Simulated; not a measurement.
All-electron atom: the radon ion Rn2+ in [Hg] 6p4. Method: non-relativistic Kohn-Sham, PBEsol, spin-polarised, spherical densities, point nucleus; open shells are filled with parallel spins first (spin-orbit coupling, left out, can overturn this in heavy ions); relativity is left out, which matters for an element this heavy; computed with a radial shooting solver on a logarithmic mesh with Libxc functionals.

Normalised radial functions P(r) = r R(r), r in bohr:

```
   r/bohr * 5p down, o 6s up, + 6p down (the largest magnitude, 1.24, reaches the edge; | marks zero, & curves that meet)
0.0005861                             &
0.0007879                             &
 0.001068                             &o
 0.001436                             &o
 0.001946                             &o
 0.002616                             &o
 0.003545                             &o
 0.004767                             +*o
  0.00646                             +*o
 0.008686                             |+&
  0.01177                             |+o*
  0.01583                             |o+ *
  0.02145                             o +   *
  0.02884                            o|  +   *
  0.03877                          o  |  +   *
  0.05255                          o  | +  *
  0.07065                           o &
  0.09574                      *   +  | o
   0.1287                  *      +   |   o
   0.1745                        *  + |  o
   0.2346                          o  |  +    *
   0.3179                      o      |     +         *
   0.4274                           o | +    *
   0.5792               *       +     |       o
   0.7787  *                  +       |        o
    1.055      *                    o+|
    1.419               o  *          |         +
    1.908           o              *  |                +
    2.586                o           *|              +
    3.476                        o    *       +
    4.711                            o*  +
    6.334                             &
```

5p down: eigenvalue -139.23 eV, 3 radial nodes at r = 0.0711, 0.199, 0.473 bohr, <r> = 0.908 bohr, 90 % of the charge inside 1.30 bohr. 6s up: eigenvalue -35.275 eV, 5 radial nodes at r = 0.0223, 0.0830, 0.206, 0.452, 1.01 bohr, <r> = 2.02 bohr, 90 % of the charge inside 2.87 bohr. 6p down: eigenvalue -23.903 eV, 4 radial nodes at r = 0.0709, 0.197, 0.458, 1.08 bohr, <r> = 2.31 bohr, 90 % of the charge inside 3.33 bohr.

The run behind this took 0.33 s of wall time on one thread (processor not recorded).
